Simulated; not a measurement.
# Nudged elastic band run: ClH₃Sn

Input:

```yaml
crystal:
  periodic: [false, false, false]
  atoms:
    - { symbol: Sn, position_ang: [0.325369, 0.0, 0.070978] }
    - { symbol: Cl, position_ang: [0.727474, 0.0, 2.396245] }
    - { symbol: H, position_ang: [1.8602, 0.0, -0.667722] }
    - { symbol: H, position_ang: [-0.560221, 1.416526, -0.26555] }
    - { symbol: H, position_ang: [-0.560221, -1.416526, -0.26555] }
basis:
  gaussian: { orbitals: def2-SVP }
hamiltonian:
  xc: r2scanh
neb:
  order_check: false
  images: 7
  f_tol: 0.03
  max_iterations: 60
  optimiser: fire
  climbing: immediate
  final_atoms:
    - { symbol: Sn, position_ang: [-0.18693984, 0.0, -0.9211878] }
    - { symbol: Cl, position_ang: [1.51292815, 0.0, 1.45584223] }
    - { symbol: H, position_ang: [2.65280826, 0.0, 0.85645534] }
    - { symbol: H, position_ang: [-1.09309779, 1.260383, -0.06135439] }
    - { symbol: H, position_ang: [-1.09309779, -1.260383, -0.06135439] }
  initial_path:
    images:
      - { positions_ang: [[0.325369, 0.0, 0.070978], [0.727474, 0.0, 2.396245], [1.8602, 0.0, -0.667722], [-0.560221, 1.416526, -0.26555], [-0.560221, -1.416526, -0.26555]] }
      - { positions_ang: [[0.24421643, 0.0, 0.05296639], [0.92300826, 0.0, 2.32931955], [1.8742122, 0.0, -0.42410439], [-0.62441795, 1.4173445, -0.34489027], [-0.62441795, -1.4173445, -0.34489027]] }
      - { positions_ang: [[0.16306387, 0.0, 0.03495478], [1.11854253, 0.0, 2.2623941], [1.88822439, 0.0, -0.18048679], [-0.6886149, 1.418163, -0.42423055], [-0.6886149, -1.418163, -0.42423055]] }
      - { positions_ang: [[0.0819113, 0.0, 0.01694318], [1.31407679, 0.0, 2.19546865], [1.90223659, 0.0, 0.06313082], [-0.75281184, 1.4189815, -0.50357082], [-0.75281184, -1.4189815, -0.50357082]] }
      - { positions_ang: [[0.00075873, 0.0, -0.00106843], [1.50961106, 0.0, 2.1285432], [1.91624879, 0.0, 0.30674843], [-0.81700879, 1.4198, -0.5829111], [-0.81700879, -1.4198, -0.5829111]] }
      - { positions_ang: [[-0.04616591, 0.0, -0.23109827], [1.51044033, 0.0, 1.96036796], [2.10038866, 0.0, 0.44417516], [-0.88603104, 1.37994575, -0.45252192], [-0.88603104, -1.37994575, -0.45252192]] }
      - { positions_ang: [[-0.09309055, 0.0, -0.46112811], [1.5112696, 0.0, 1.79219272], [2.28452852, 0.0, 0.58160189], [-0.95505329, 1.3400915, -0.32213274], [-0.95505329, -1.3400915, -0.32213274]] }
      - { positions_ang: [[-0.14001519, 0.0, -0.69115795], [1.51209888, 0.0, 1.62401748], [2.46866839, 0.0, 0.71902861], [-1.02407554, 1.30023725, -0.19174357], [-1.02407554, -1.30023725, -0.19174357]] }
      - { positions_ang: [[-0.18693984, 0.0, -0.9211878], [1.51292815, 0.0, 1.45584223], [2.65280826, 0.0, 0.85645534], [-1.09309779, 1.260383, -0.06135439], [-1.09309779, -1.260383, -0.06135439]] }
```

Command:

```bash
$ dft run input.yaml --threads 1 --pin off --max-ram 2048MiB --backend cpu --events-out ev --progress --plain --runs-dir out
```

Output, in part (warnings, iteration lines, the closing report on the highest movable image, with atoms numbered from 0):

```
NEB end point (image 0): max|allowed force component| = 1.341e-2 eV/Å (the criterion of neb.relax_end_points is 1.000e-2)
NEB end point (image 8): max|allowed force component| = 5.775e-3 eV/Å (the criterion of neb.relax_end_points is 1.000e-2)
NEB iter   1: max|band force component| = 4.024e0 eV/Å  barrier→ = 3.0492 eV  barrier← = 1.6182 eV  CI = image 5  Δτ_max = 0.0616 Å  (222 SCF iters)
NEB iter   2: max|band force component| = 2.907e0 eV/Å  barrier→ = 2.6980 eV  barrier← = 1.2670 eV  CI = image 5  Δτ_max = 0.1065 Å  (196 SCF iters)
NEB iter   3: max|band force component| = 1.509e0 eV/Å  barrier→ = 2.3310 eV  barrier← = 0.9000 eV  CI = image 5  Δτ_max = 0.1251 Å  (194 SCF iters)
NEB iter   4: max|band force component| = 1.637e0 eV/Å  barrier→ = 2.2214 eV  barrier← = 0.7904 eV  CI = image 5  Δτ_max = 0.0066 Å  (194 SCF iters)
NEB iter   5: max|band force component| = 1.391e0 eV/Å  barrier→ = 2.2025 eV  barrier← = 0.7715 eV  CI = image 5  Δτ_max = 0.0125 Å  (179 SCF iters)
NEB iter   6: max|band force component| = 1.089e0 eV/Å  barrier→ = 2.1686 eV  barrier← = 0.7376 eV  CI = image 5  Δτ_max = 0.0170 Å  (189 SCF iters)
NEB iter   7: max|band force component| = 7.801e-1 eV/Å  barrier→ = 2.1269 eV  barrier← = 0.6959 eV  CI = image 5  Δτ_max = 0.0198 Å  (189 SCF iters)
NEB iter   8: max|band force component| = 7.328e-1 eV/Å  barrier→ = 2.0862 eV  barrier← = 0.6552 eV  CI = image 5  Δτ_max = 0.0204 Å  (187 SCF iters)
NEB iter   9: max|band force component| = 9.058e-1 eV/Å  barrier→ = 2.0550 eV  barrier← = 0.6239 eV  CI = image 5  Δτ_max = 0.0203 Å  (187 SCF iters)
NEB iter  10: max|band force component| = 1.015e0 eV/Å  barrier→ = 2.0371 eV  barrier← = 0.6060 eV  CI = image 5  Δτ_max = 0.0224 Å  (184 SCF iters)
NEB iter  11: max|band force component| = 9.784e-1 eV/Å  barrier→ = 2.0289 eV  barrier← = 0.5979 eV  CI = image 5  Δτ_max = 0.0046 Å  (179 SCF iters)
NEB iter  12: max|band force component| = 8.876e-1 eV/Å  barrier→ = 2.0235 eV  barrier← = 0.5925 eV  CI = image 5  Δτ_max = 0.0086 Å  (152 SCF iters)
NEB iter  13: max|band force component| = 7.120e-1 eV/Å  barrier→ = 2.0151 eV  barrier← = 0.5841 eV  CI = image 5  Δτ_max = 0.0117 Å  (180 SCF iters)
NEB iter  14: max|band force component| = 4.723e-1 eV/Å  barrier→ = 2.0073 eV  barrier← = 0.5762 eV  CI = image 5  Δτ_max = 0.0134 Å  (190 SCF iters)
NEB iter  15: max|band force component| = 3.442e-1 eV/Å  barrier→ = 2.0031 eV  barrier← = 0.5721 eV  CI = image 5  Δτ_max = 0.0133 Å  (191 SCF iters)
NEB iter  16: max|band force component| = 4.762e-1 eV/Å  barrier→ = 2.0033 eV  barrier← = 0.5723 eV  CI = image 5  Δτ_max = 0.0123 Å  (190 SCF iters)
NEB iter  17: max|band force component| = 5.097e-1 eV/Å  barrier→ = 2.0055 eV  barrier← = 0.5745 eV  CI = image 5  Δτ_max = 0.0131 Å  (172 SCF iters)
NEB iter  18: max|band force component| = 5.301e-1 eV/Å  barrier→ = 2.0059 eV  barrier← = 0.5749 eV  CI = image 5  Δτ_max = 0.0147 Å  (185 SCF iters)
NEB iter  19: max|band force component| = 4.829e-1 eV/Å  barrier→ = 2.0010 eV  barrier← = 0.5699 eV  CI = image 5  Δτ_max = 0.0175 Å  (185 SCF iters)
NEB iter  20: max|band force component| = 3.250e-1 eV/Å  barrier→ = 1.9914 eV  barrier← = 0.5604 eV  CI = image 5  Δτ_max = 0.0027 Å  (190 SCF iters)
NEB iter  21: max|band force component| = 2.894e-1 eV/Å  barrier→ = 1.9895 eV  barrier← = 0.5585 eV  CI = image 5  Δτ_max = 0.0050 Å  (143 SCF iters)
NEB iter  22: max|band force component| = 2.258e-1 eV/Å  barrier→ = 1.9865 eV  barrier← = 0.5555 eV  CI = image 5  Δτ_max = 0.0068 Å  (158 SCF iters)
NEB iter  23: max|band force component| = 1.891e-1 eV/Å  barrier→ = 1.9833 eV  barrier← = 0.5523 eV  CI = image 5  Δτ_max = 0.0077 Å  (165 SCF iters)
NEB iter  24: max|band force component| = 1.679e-1 eV/Å  barrier→ = 1.9803 eV  barrier← = 0.5493 eV  CI = image 5  Δτ_max = 0.0090 Å  (166 SCF iters)
NEB iter  25: max|band force component| = 1.975e-1 eV/Å  barrier→ = 1.9775 eV  barrier← = 0.5464 eV  CI = image 5  Δτ_max = 0.0101 Å  (153 SCF iters)
NEB iter  26: max|band force component| = 2.154e-1 eV/Å  barrier→ = 1.9746 eV  barrier← = 0.5436 eV  CI = image 5  Δτ_max = 0.0123 Å  (154 SCF iters)
NEB iter  27: max|band force component| = 1.647e-1 eV/Å  barrier→ = 1.9718 eV  barrier← = 0.5408 eV  CI = image 5  Δτ_max = 0.0144 Å  (159 SCF iters)
NEB iter  28: max|band force component| = 1.792e-1 eV/Å  barrier→ = 1.9698 eV  barrier← = 0.5388 eV  CI = image 5  Δτ_max = 0.0021 Å  (173 SCF iters)
NEB iter  29: max|band force component| = 1.479e-1 eV/Å  barrier→ = 1.9693 eV  barrier← = 0.5383 eV  CI = image 5  Δτ_max = 0.0039 Å  (139 SCF iters)
NEB iter  30: max|band force component| = 1.229e-1 eV/Å  barrier→ = 1.9685 eV  barrier← = 0.5375 eV  CI = image 5  Δτ_max = 0.0054 Å  (150 SCF iters)
NEB iter  31: max|band force component| = 1.139e-1 eV/Å  barrier→ = 1.9676 eV  barrier← = 0.5366 eV  CI = image 5  Δτ_max = 0.0064 Å  (155 SCF iters)
NEB iter  32: max|band force component| = 1.103e-1 eV/Å  barrier→ = 1.9668 eV  barrier← = 0.5358 eV  CI = image 5  Δτ_max = 0.0068 Å  (153 SCF iters)
NEB iter  33: max|band force component| = 7.789e-2 eV/Å  barrier→ = 1.9660 eV  barrier← = 0.5350 eV  CI = image 5  Δτ_max = 0.0068 Å  (155 SCF iters)
NEB iter  34: max|band force component| = 7.190e-2 eV/Å  barrier→ = 1.9654 eV  barrier← = 0.5344 eV  CI = image 5  Δτ_max = 0.0011 Å  (153 SCF iters)
NEB iter  35: max|band force component| = 7.176e-2 eV/Å  barrier→ = 1.9653 eV  barrier← = 0.5343 eV  CI = image 5  Δτ_max = 0.0020 Å  (129 SCF iters)
NEB iter  36: max|band force component| = 7.252e-2 eV/Å  barrier→ = 1.9651 eV  barrier← = 0.5341 eV  CI = image 5  Δτ_max = 0.0009 Å  (134 SCF iters)
NEB iter  37: max|band force component| = 7.177e-2 eV/Å  barrier→ = 1.9650 eV  barrier← = 0.5340 eV  CI = image 5  Δτ_max = 0.0018 Å  (128 SCF iters)
NEB iter  38: max|band force component| = 7.024e-2 eV/Å  barrier→ = 1.9649 eV  barrier← = 0.5339 eV  CI = image 5  Δτ_max = 0.0027 Å  (130 SCF iters)
NEB iter  39: max|band force component| = 6.783e-2 eV/Å  barrier→ = 1.9647 eV  barrier← = 0.5337 eV  CI = image 5  Δτ_max = 0.0036 Å  (133 SCF iters)
NEB iter  40: max|band force component| = 6.440e-2 eV/Å  barrier→ = 1.9645 eV  barrier← = 0.5335 eV  CI = image 5  Δτ_max = 0.0045 Å  (139 SCF iters)
NEB iter  41: max|band force component| = 5.981e-2 eV/Å  barrier→ = 1.9643 eV  barrier← = 0.5333 eV  CI = image 5  Δτ_max = 0.0008 Å  (139 SCF iters)
NEB iter  42: max|band force component| = 5.887e-2 eV/Å  barrier→ = 1.9643 eV  barrier← = 0.5333 eV  CI = image 5  Δτ_max = 0.0015 Å  (125 SCF iters)
NEB iter  43: max|band force component| = 5.699e-2 eV/Å  barrier→ = 1.9642 eV  barrier← = 0.5332 eV  CI = image 5  Δτ_max = 0.0022 Å  (126 SCF iters)
NEB iter  44: max|band force component| = 5.418e-2 eV/Å  barrier→ = 1.9642 eV  barrier← = 0.5331 eV  CI = image 5  Δτ_max = 0.0029 Å  (130 SCF iters)
NEB iter  45: max|band force component| = 5.050e-2 eV/Å  barrier→ = 1.9641 eV  barrier← = 0.5331 eV  CI = image 5  Δτ_max = 0.0036 Å  (131 SCF iters)
NEB iter  46: max|band force component| = 4.599e-2 eV/Å  barrier→ = 1.9640 eV  barrier← = 0.5330 eV  CI = image 5  Δτ_max = 0.0041 Å  (131 SCF iters)
NEB iter  47: max|band force component| = 4.077e-2 eV/Å  barrier→ = 1.9639 eV  barrier← = 0.5329 eV  CI = image 5  Δτ_max = 0.0051 Å  (134 SCF iters)
NEB iter  48: max|band force component| = 3.430e-2 eV/Å  barrier→ = 1.9638 eV  barrier← = 0.5328 eV  CI = image 5  Δτ_max = 0.0063 Å  (135 SCF iters)
NEB iter  49: max|band force component| = 2.640e-2 eV/Å  barrier→ = 1.9638 eV  barrier← = 0.5327 eV  CI = image 5  Δτ_max = 0.0000 Å  (318 SCF iters)
Total energy: -18398.43484936 eV, -676.1300098069 hartree
Atom 0 at     0.222541     0.000000    -0.448969 Å, force    -0.001555    -0.000000    -0.008639 eV/Å
Atom 1 at     1.382413     0.000000     1.968398 Å, force    -0.005636    -0.000000    -0.002497 eV/Å
Atom 2 at     1.848815     0.000000     0.341399 Å, force     0.001033     0.000000     0.001028 eV/Å
Atom 3 at    -0.830584     1.360131    -0.296214 Å, force     0.003079     0.002022     0.005054 eV/Å
Atom 4 at    -0.830584    -1.360131    -0.296214 Å, force     0.003079    -0.002022     0.005054 eV/Å
Dipole moment:    -0.121678     0.000000    -0.494842 e Å
```

It converged. Another band between the same ends (7 images) ends at a top of the same energy, where a vibrational analysis finds 1 clearly imaginary mode. The orbitals stay closed-shell, which can raise the energy where a bond breaks towards radicals; this wasn't checked here.

Final band (atoms are numbered from 1 in the order of the input):

```json
{"image": "0", "path coordinate (Å)": "0.00", "energy (eV)": "0.00", "Sn1–H3 (Å)": "1.70", "Cl2–H3 (Å)": "3.27"}
{"image": "1", "path coordinate (Å)": "0.30", "energy (eV)": "0.10", "Sn1–H3 (Å)": "1.69", "Cl2–H3 (Å)": "2.99"}
{"image": "2", "path coordinate (Å)": "0.60", "energy (eV)": "0.41", "Sn1–H3 (Å)": "1.68", "Cl2–H3 (Å)": "2.66"}
{"image": "3", "path coordinate (Å)": "0.90", "energy (eV)": "1.00", "Sn1–H3 (Å)": "1.68", "Cl2–H3 (Å)": "2.33"}
{"image": "4", "path coordinate (Å)": "1.19", "energy (eV)": "1.67", "Sn1–H3 (Å)": "1.71", "Cl2–H3 (Å)": "2.01"}
{"image": "5", "path coordinate (Å)": "1.49", "energy (eV)": "1.96", "Sn1–H3 (Å)": "1.81", "Cl2–H3 (Å)": "1.69"}
{"image": "6", "path coordinate (Å)": "1.96", "energy (eV)": "1.63", "Sn1–H3 (Å)": "2.26", "Cl2–H3 (Å)": "1.33"}
{"image": "7", "path coordinate (Å)": "2.43", "energy (eV)": "1.50", "Sn1–H3 (Å)": "2.81", "Cl2–H3 (Å)": "1.29"}
{"image": "8", "path coordinate (Å)": "2.90", "energy (eV)": "1.43", "Sn1–H3 (Å)": "3.35", "Cl2–H3 (Å)": "1.29"}
```

Time of the run: 8 min on 1 thread of Intel(R) Xeon(R) 6975P-C (Granite Rapids), with other jobs on the host, peak memory 0.14 GiB.
